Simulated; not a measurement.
Polarisability of the hassium ion Hs3+, [Rn] 5f14 6d4 7s1, at imaginary frequency. Calculated with a radial shooting solver on a logarithmic mesh with Libxc functionals: scalar-relativistic Kohn-Sham, PBE, spin-polarised, spherical densities, finite nucleus; open shells are filled with parallel spins first (spin-orbit coupling, left out, can overturn this in heavy ions); Fermi nuclear charge, rms radius 5.97 fm (estimated from 0.836 A^(1/3) + 0.57 fm). Response by self-consistent Sternheimer equations with the Hartree and adiabatic LDA kernel, the relativistic mass of each level held fixed and spin-orbit coupling left out.

| w (hartree) | alpha1(iw) (bohr^3) |
|---|---|
| 0.00266 | 12.93 |
| 0.0143 | 12.92 |
| 0.0360 | 12.89 |
| 0.0697 | 12.76 |
| 0.118 | 12.46 |
| 0.186 | 11.84 |
| 0.280 | 10.78 |
| 0.413 | 9.243 |
| 0.605 | 7.402 |
| 0.892 | 5.519 |
| 1.35 | 3.803 |
| 2.12 | 2.365 |
| 3.59 | 1.266 |
| 6.94 | 0.5229 |
| 17.5 | 0.1232 |

Static values: alpha1 = 12.93 bohr^3 (1.916 angstrom^3; uncoupled 21.33). C6 = 99.38, triple-dipole C9 = 862.2 atomic units. One-pole (London) frequency 4 C6 / (3 alpha1^2) = 0.792 hartree, against 1.272 for minus the highest occupied eigenvalue.

Run time: the run behind this needed 4.8 s on one thread (processor not recorded).
